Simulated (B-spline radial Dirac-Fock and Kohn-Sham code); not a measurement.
**Scattering functions of At²³⁺**

System: At²³⁺, [Kr] 4d10 4f14 5s2.

The run's input, task.json:

```json
{"items": [{
  "Z": 85,
  "q": 23,
  "cfg": [[1, 0, 2], [2, 0, 2], [2, 1, 6], [3, 0, 2], [3, 1, 6], [3, 2, 10], [4, 0, 2], [4, 1, 6], [4, 2, 10], [4, 3, 14], [5, 0, 2]],
  "A": 210,
  "rrms": 5.5391,
  "do": ["scatter"],
  "s": [0.0, 0.05, 0.1, 0.15, 0.2, 0.25, 0.3, 0.35, 0.4, 0.45, 0.5, 0.6, 0.7, 0.8, 0.9, 1.0, 1.1, 1.2, 1.4, 1.6, 1.8, 2.0, 2.5, 3.0, 3.5, 4.0, 5.0, 6.0],
  "pz": [0, 0.1, 0.2, 0.3, 0.4, 0.5, 0.6, 0.8, 1.0, 1.2, 1.4, 1.6, 1.8, 2.0, 2.5, 3.0, 4.0, 5.0, 7.0, 10.0, 15.0, 20.0, 30.0, 40.0, 60.0, 100.0],
  "hv_scatter": [1000, 8047.8, 10000, 30000, 50000, 100000, 200000, 1000000]
}]}
```

Run with: `python xray_run.py task.json out`

The computed values come from an atomic code on a B-spline grid: configuration-average Dirac-Fock orbitals. f₀ is the Fourier transform of the spherical electron density, S the Waller-Hartree incoherent function, and s = sin θ/λ.

| s (Å⁻¹) | f₀ | S |
| --- | --- | --- |
| 0 | 62.000 | 0.000 |
| 0.05 | 61.863 | 0.124 |
| 0.1 | 61.454 | 0.488 |
| 0.15 | 60.783 | 1.072 |
| 0.2 | 59.865 | 1.845 |
| 0.25 | 58.720 | 2.771 |
| 0.3 | 57.372 | 3.808 |
| 0.35 | 55.849 | 4.922 |
| 0.4 | 54.179 | 6.079 |
| 0.45 | 52.393 | 7.255 |
| 0.5 | 50.520 | 8.434 |
| 0.6 | 46.626 | 10.761 |
| 0.7 | 42.700 | 13.029 |
| 0.8 | 38.904 | 15.234 |
| 0.9 | 35.349 | 17.372 |
| 1 | 32.106 | 19.426 |
| 1.1 | 29.209 | 21.380 |
| 1.2 | 26.663 | 23.225 |
| 1.4 | 22.567 | 26.608 |
| 1.6 | 19.600 | 29.665 |
| 1.8 | 17.476 | 32.480 |
| 2 | 15.921 | 35.079 |
| 2.5 | 13.216 | 40.521 |
| 3 | 11.005 | 44.457 |
| 3.5 | 9.025 | 47.305 |
| 4 | 7.436 | 49.491 |
| 5 | 5.537 | 52.701 |
| 6 | 4.640 | 54.919 |

f₀ starts at the number of electrons, 62, and has fallen to half at s ≈ 1.04 Å⁻¹. The sum of ⟨r²⟩ over the electrons is 7.468 bohr².
